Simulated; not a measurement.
A nudged elastic band was laid between two geometries of C2H4BCl (8 atoms, charge 0, multiplicity 1).

Theory: RKS r2SCAN-D4/6-31G*.

```
movable images  : 5
climbing image  : yes
spring          : 5.0 eV/Å²
optimiser       : quadratic models (default)
start path      : through a guess of the saddle point
force threshold : 0.05 eV/Å
iteration limit : 60
end points      : relaxed
```

Image 0:

```xyz
8
Properties=species:S:1:pos:R:3
B -0.574 1.091 -1.120
C 0.152 0.020 -0.612
C 0.284 -0.362 0.818
Cl -0.533 -1.975 1.193
H -1.167 2.006 -1.566
H 0.688 -0.615 -1.325
H -0.174 0.356 1.500
H 1.325 -0.521 1.111
```

Image 6:

```xyz
8
Properties=species:S:1:pos:R:3
B -0.325 1.256 -0.401
C -0.041 -0.249 -0.486
C 0.298 -0.892 0.648
Cl 0.656 -2.584 0.749
H -0.631 1.885 -1.374
H -0.098 -0.827 -1.410
H -0.238 1.807 0.662
H 0.379 -0.397 1.613
```

Q: Which bonds break or form, and what moves?

A: Bonds broken: C3–H7. Bonds formed: B1–H7.

Q: Give the energies along the band, and the barrier.

A: It converged. The highest image is number 2 of 0 to 6, 19.7 kcal/mol above the first end and 42.4 kcal/mol above the last; the last end lies 22.7 kcal/mol below the first. A vibrational analysis at the climbing image gives one clearly imaginary mode, 883i cm⁻¹: a first-order saddle point. The orbitals stay closed-shell, which can raise the energy where a bond breaks towards radicals; this wasn't checked here.

```tsv
image	path coordinate (Å)	energy (kcal/mol)	C3–H7 (Å)	B1–H7 (Å)
0	0.00	0.0	1.09	2.75
1	0.95	2.9	1.10	2.19
2	1.90	19.7	1.48	1.29
3	2.58	2.2	2.09	1.20
4	3.26	-13.1	2.45	1.20
5	3.95	-20.6	2.66	1.20
6	4.63	-22.7	2.75	1.20
```

Q: What is the geometry of the highest image?

A: 
```xyz
8
Properties=species:S:1:pos:R:3
B -0.322 0.938 -0.492
C 0.470 -0.189 -0.859
C 0.306 -0.396 0.534
Cl -0.662 -1.831 1.151
H -1.235 1.630 -0.813
H 0.628 -0.925 -1.632
H -0.222 0.965 0.796
H 1.038 -0.191 1.315
```

Q: What are the harmonic wavenumbers there?

A: 883i, 253, 354, 538, 679, 701, 786, 828, 988, 1020, 1171, 1257, 1440, 1450, 2224, 2730, 3154, 3312 cm⁻¹.

Time of the run: 2.9 min on 2 threads of Arm Neoverse V2, on a shared host, peak memory 0.14 GiB.
